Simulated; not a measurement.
## Which is lower?

The two ends of one reaction step of C2H6BCl, singlet (PBE0-D4/def2-TZVP).

A:

```
10
angstrom
B -0.1230 0.3244 0.4718
Cl 0.5313 -0.8310 -2.7992
C -0.4479 1.3455 -0.4060
H 0.1558 -0.0242 -1.8212
C 0.2252 -0.8618 1.3507
H -1.4563 1.4876 -0.7829
H 0.2598 2.1215 -0.6818
H -0.6299 -1.5494 1.3191
H 1.0819 -1.4138 0.9547
H 0.4032 -0.5987 2.3948
```

B:

```tsv
atom	x (Å)	y (Å)	z (Å)
B1	-0.0655	-0.3337	-0.3998
Cl2	-0.2859	-1.4597	-1.7490
C3	-0.2870	1.1843	-0.6690
H4	0.6867	1.6044	-0.9591
C5	0.3387	-0.9204	0.9853
H6	-0.9756	1.3942	-1.4883
H7	-0.5980	1.7273	0.2271
H8	-0.5931	-1.1281	1.5303
H9	0.8842	-1.8628	0.9263
H10	0.8956	-0.2055	1.5961
```

Basis: def2-TZVPP; cores frozen in the correlated methods. B3LYP uses VWN-RPA correlation.

Which structure is lower at CCSD(T), and by how much? (An estimate is asked for; the value comes from the calculation.)

The calculation gives: B, by 2.804 eV (electronic energy, against the other). By their contacts, A is a complex of C₂H₅B ([CH2][B][CH3]) + HCl and B is C₂H₆BCl ([CH3][B]([CH3])[Cl]).

All methods give the same order:

| method | E(B) − E(A) (eV) |
| --- | --- |
| SPW92 | -2.770 |
| PBE-D4 | -2.642 |
| BLYP-D4 | -2.488 |
| r2SCAN-D4 | -2.757 |
| B97M-V | -2.742 |
| PBE0-D4 | -2.805 |
| B3LYP-D4 | -2.641 |
| r2SCAN0-D4 | -2.866 |
| BHLYP-D4 | -2.825 |
| CAM-B3LYP-D4 | -2.747 |
| wB97X-V | -2.873 |
| wB97M-V | -2.776 |
| B2PLYP | -2.726 |
| PBE-QIDH | -2.936 |
| RPA on PBE | -2.780 |
| HF | -2.884 |
| MP2 | -2.864 |
| CCSD | -2.831 |
| CCSD(T) | -2.804 |

The T1 diagnostic stays at or below 0.011.

Labels in which every atom is bracketed show which atoms are joined, not bond orders.

For scale, one of the runs: CCSD(T)/def2-TZVPP, 219 basis functions, launched by `dft run in.yaml --threads 4 --pin off --events-out ev --progress --plain --max-ram 9574MiB`. Time: 55 s of wall clock on 4 CPU threads of an Arm Neoverse V1; the host was shared. Peak host memory: 3.3 GiB.
